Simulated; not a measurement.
Values are calculated unless marked as measured or tabulated.
All-electron atom: Pm59+ in 1s1 2p1 (not the ground configuration).

Level of theory: scalar-relativistic Kohn-Sham, HCTH/407, spin-polarised, spherical densities, finite nucleus; open shells are filled with parallel spins first (spin-orbit coupling, left out, can overturn this in heavy ions); Fermi nuclear charge, rms radius 4.962 fm (a radial shooting solver on a logarithmic mesh with Libxc functionals).

Energy parts (hartree):
total: -2426.1719
kinetic: 2673.1050
electron-nucleus: -5114.5751
Hartree: 41.6723
exchange-correlation: -26.3741

Orbitals (lengths in bohr, moments of r in powers of bohr):
orbital  occ.  eigenvalue (hartree)      <r^2>
1s up       1             -1932.598  0.0007138
2s up       0             -480.4698    0.01004
2p up       1             -459.8066   0.007705
3p up       0             -202.4768    0.04733
3d up       0             -198.0956    0.03443

The highest occupied level is 2p up at -12512.0 eV. The configuration is held as typed, so some empty levels lie below it. The electron density at the nucleus is 2.265e+05 e/bohr^3 (large components only). The spin density at the nucleus is 226527 e/bohr^3 (1s 226527). Summed over all electrons, <r^2> = 0.008418 bohr^2, which gives a Langevin (diamagnetic) susceptibility term of -0.00667 x 10^-6 cm^3/mol. The density falls to 0.001 e/bohr^3 at r = 0.32 bohr. Spin moment in Bohr magnetons: 2.

Timing: the run behind this took 0.08 s of wall time on one thread (processor not recorded).
